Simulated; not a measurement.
Reactions of C3H3F3, SMILES `CC(F)=C(F)F`.

Gas-phase electronic energies from the program, PBE0-D4/def2-TZVP geometries. CBS: MP2 limit from def2 TZ/QZ plus the TZ coupled-cluster correction, frozen cores. This one scheme is used for every species, atoms too. Double bonds are as drawn, so ΔE can hold a change between cis and trans. No spin–orbit coupling; open shells (•) take unrestricted orbitals. Spin–orbit coupling would lower the free atoms: a little for C, F. Elements past krypton have def2 core potentials. Bonds to Zr are less sure, by a few kJ/mol each and by 10 to 20 or more in all where they break to atoms, as the def2 sets lack core-valence functions. Each species was taken in one conformer, which may not be the lowest.

Q: Order these by ΔE at CCSD(T)/CBS, lowest first. (Estimate.)
A. `CC(F)=C(F)F` + H₂O → `OC(F)=C(F)F` + CH₄
B. `CC(F)=C(F)F` + `[OH][Zr]([OH])([OH])[SH]` → `C[O][Zr]([OH])([OH])[SH]` + `FC=C(F)F`
C. `CC(F)=C(F)F` → 3 C• + 3 F• + 3 H•
D. `CC(F)=C(F)F` + H₂ → `C/C(F)=C\F` + H–F
E. `CC(F)=C(F)F` + `FC(F)F` → `C/C(F)=C(\F)C(F)(F)F` + H–F
F. `CC(F)=C(F)F` → `FC=C(F)F` + `[CH2]` (triplet)
G. `CC(F)=C(F)F` → `C=CC(F)(F)F`
H. `CC(F)=C(F)F` → `C=C(F)C(F)F`

A: D (-1.07 eV), G (-0.86 eV), E (-0.40 eV), H (-0.28 eV), A (+0.53 eV), B (+0.73 eV), F (+4.77 eV), C (+38.29 eV).

Largest T1 diagnostic: 0.017, for `[OH][Zr]([OH])([OH])[SH]`.

Wall times of runs on species here: PBE0-D4/def2-TZVP vibrational analysis (15 runs), 0.15 s to 3.4 min each. They ran on 2 to 4 threads of various AMD EPYC and Arm Neoverse processors (where recorded), plus one NVIDIA H100 GPU for 2 of the runs. Some shared hosts and GPUs; development build.
